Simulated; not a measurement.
The structure below was handed to an optimiser as a first guess. [AlH3]+ (intended: bonds Al1–H2, Al1–H3, Al1–H4), all coordinates scaled by 1.25.

```xyz
4

Al     0.0000     0.0000     0.0000
H      0.8304    -0.5408     1.6684
H     -0.3893     1.8726    -0.3278
H     -0.4411    -1.3319    -1.3406
```
Charge +1, spin multiplicity 2.

What does the optimisation end at, by frozen-core MP2/def2-TZVP, unrestricted as run?

After 11 energy evaluations the energy has fallen by 1.95 eV and the intended bonds are there. Against the start: Newly counted as bonds: Al1–H2 (1.94 → 1.66 Å), Al1–H3 (1.94 → 1.54 Å), Al1–H4 (1.94 → 1.66 Å). The end point (C2v): minimum.

Final geometry:
```xyz
4

Al    -0.0652     0.3139    -0.0548
H      0.5454    -0.8544     0.9558
H     -0.3737     1.7995    -0.3141
H     -0.1066    -1.2591    -0.5869
```

Another start of this set ends 0.083 eV lower at this level (an AlH2 unit with the third H held at long range; that end against this one: Al–H 1.54/2.16 against 1.54/1.66 Å; sorted bond angles differing by up to 53°, perhaps another electronic state; C2v). At the end point <S²> of the reference = 0.78. Bonds are judged by distance (1.2 times the sum of covalent radii, 1.32 for bridging hydrogen, 1.5 where pieces are held stiffly; atoms across a flat four-ring of two O, N, S or halogen bridges, and doubly bridged s-block atoms, are not joined).
